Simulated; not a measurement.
Isomers of C$_{6}$H$_{8}$CuO$_{10}$²⁻ (doublet), relaxed with PBE-D4/def2-SVP; total energies from the program at B2PLYP/def2-TZVP.

| isomer | description | energy (Eh) |
| --- | --- | --- |
| A | point group not assigned; 10 × C–O 1.23 to 1.40 Å; 4 × Cu–O 1.97 to 1.99 Å; 2 × C–C 1.57 Å; 6 × C–H 1.12 to 1.13 Å; 2 × H–O 0.99 to 1.00 Å | -2625.84754 |
| B | point group C2; 10 × C–O 1.23 to 1.40 Å; 4 × Cu–O 1.97 to 1.99 Å; 2 × C–C 1.57 Å; 6 × C–H 1.12 to 1.13 Å; 2 × H–O 1.00 Å | -2625.85542 |

Correlated methods freeze 25 core orbitals. Single mean-field runs in def2-TZVP are fitted with def2-universal-jkfit. A multiply charged anion in the gas phase is held together partly by the finite basis.

Work out the relative energies (1 Eh = 2625.5 kJ/mol) and the Boltzmann populations at 500 K from electronic energies alone (R = 8.314 J/mol/K).

ΔE: A 20.7, B 0.0 kJ/mol. RT = 4.16 kJ/mol. Factors exp(−ΔE/RT): A 0.0069, B 1; sum 1.007. Populations: A 0.7 %, B 99.3 %. Zero-point energy, vibrational entropy and symmetry numbers are left out and can shift these; an error of 4 kJ/mol changes a ratio by a factor of 2.6. Over the other density-functional and correlated levels in def2 sets, the gap between B and A ranges from 13 to 17 kJ/mol.

Time and hardware: of two timed runs behind this (inputs of 25 atoms), the shorter took 23 s of wall time and the longer 24 s, on one NVIDIA H100 GPU, with 2 threads of AMD EPYC 7R13. The hosts and some GPUs were shared, so the times are rough. The program was a development build.
